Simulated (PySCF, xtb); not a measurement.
In(H)2(Cl)(NH3) (ClH5InN), SMILES N.[Cl][InH2] (of its parts, which are bonded in the computed structure), neutral, multiplicity 1.

GFN2-xTB run with xtb at its own geometry gives an orbital gap of 5.72 eV and a dipole moment of 5.65 D.

Geometry optimised at B3LYP-D3(BJ)/def2-SVP. The def2 effective core potentials stand for the cores of In; spin–orbit coupling is left out.

Task: What does ωB97X/def2-TZVPD (PySCF) give? (The exact figures need the calculation; the answer reports its results.)

Result: gap 10.83 eV (levels -9.99 and 0.84 eV), dipole 5.50 D.
